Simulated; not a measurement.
Energy profile

The step: CH₅BrOSi ([CH3][O][SiH2][Br]) → CH₄OSi ([CH2]1[O][SiH2]1) + HBr; bonds formed: Si1–C4, Br2–H5; bonds broken: Si1–Br2, C4–H5 (atoms numbered as in the saddle structure below).

Si1  (-0.196, 0.798, 0.525)
Br2  (0.484, 1.004, -2.276)
O3  (-0.337, -0.511, 1.524)
C4  (0.032, -1.060, 0.224)
H5  (0.259, -0.088, -1.008)
H6  (-1.477, 1.433, 0.191)
H7  (0.975, 1.639, 0.803)
H8  (1.012, -1.536, 0.228)
H9  (-0.750, -1.680, -0.211)
(Å)

Electronic energies by CCSD(T) at an estimated basis limit (MP2 extrapolated from triple and quadruple zeta, plus CCSD(T) − MP2 in triple zeta), on PBE0-D4/def2-TZVP structures; CH5BrOSi, closed shell; no counterpoise correction. Computed with an electronic-structure code (basis: def2-TZVPP and def2-QZVPP); correlated methods freeze the cores. Filled d shells of the heavier atoms are correlated. The def2 sets are not built for correlating such inner shells, so the correlated values are less sure here. Extrapolation: Hartree–Fock as exp(−7.88 √X), correlation as X^−2.97.

Question: Give the profile in eV, counted from the start structure. (To be estimated.)

Answer: Computed:
```json
{"point": "start structure", "eV": "0.000"}
{"point": "saddle", "eV": "3.437"}
{"point": "end structure", "eV": "2.956"}
{"point": "separated: CH4OSi (linked as [CH2]1[O][SiH2]1; Si1, O3, C4, H6, H7, H8, H9; singlet) + HBr (Br2, H5; singlet)", "eV": "3.035"}
```

The T1 diagnostic stays at or below 0.015.

For scale, one of the runs: CCSD(T)/def2-TZVPP, 222 basis functions, launched by `dft run in.yaml --threads 4 --pin off --events-out ev --progress --plain --max-ram 9574MiB`. Hardware: 4 CPU threads of an Arm Neoverse V1, shared host. Wall time 2.2 min; peak host memory 3.5 GiB.
